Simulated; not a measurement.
`C[SiH](F)[SiH2]Cl` + H₂O → `O[SiH](F)[SiH2]Cl` + CH₄ at 700 K and 1 bar (formal hydrolysis of the Si–C bond).

Computed with an electronic-structure code on PBE0-D4/def2-TZVP structures; ΔE is electronic, products minus reactants. CCSD(T)/CBS adds triple-zeta CCSD(T) − MP2 to the extrapolated MP2 energy (def2 sets, frozen cores). This one scheme is used for every species. One conformer a species, not always the lowest.

```tsv
species	CCSD(T)/CBS energy (Eh)	H − E (kJ/mol)	S (J/(mol·K))
`C[SiH](F)[SiH2]Cl`	-1179.51385	265.7	516.5
H₂O	-76.37941	80.5	218.4
`O[SiH](F)[SiH2]Cl`	-1215.47124	199.7	489.9
CH₄	-40.46206	145.9	224.0
```

H − E and S are ideal-gas, rigid-rotor, harmonic terms from PBE0-D4/def2-TZVP, for one conformer and one mirror image of each species. 1 Eh = 2625.50 kJ/mol, R = 8.31446 J/(mol·K).

Q: By hand: ΔE, ΔH, ΔS and ΔG.

A: ΔE = (-1215.47124) + (-40.46206) − (-1179.51385) − (-76.37941) = -0.04004 Eh = -105.1 kJ/mol. Δ(H − E) = 199.7 + 145.9 − 265.7 − 80.5 = -0.6, so ΔH = -105.7 kJ/mol. ΔS = 489.9 + 224.0 − 516.5 − 218.4 = -21.0 J/(mol·K). ΔG = -105.7 − 700 × (-21.0)/1000 = -91.0 kJ/mol.

Q: By hand: the equilibrium constant, and the temperature at which ΔG would vanish if ΔH and ΔS stayed fixed.

A: log₁₀ K = −ΔG/(RT ln 10) = 6.8. ΔG = 0 at ΔH/ΔS = 5033 K, far beyond where these terms or the molecules hold.

ΔH outweighs TΔS. A doubt of 5 kJ/mol in ΔE shifts log₁₀ K by 0.4 here. Other conformers and mirror images would add mixing entropy, several J/(mol·K) or more a flexible species. Modes under 60 cm⁻¹, often nearly free rotors, make the harmonic entropy too high. These are equilibria of isolated gas molecules and say nothing of rates. Largest T1 diagnostic: 0.012 (customary marks: 0.02 for closed shells, 0.045 for open ones).

Wall-clock times of runs on species here (3 to 11 atoms): PBE0-D4/def2-TZVP relaxation (4 runs), 0.8 to 30 s each; PBE0-D4/def2-TZVP vibrational analysis (4 runs), 0.8 s to 2.2 min each. They ran on 2 to 4 threads of Intel Xeon at 2.8 GHz (where recorded). Some hosts were shared, and the program was a development build.
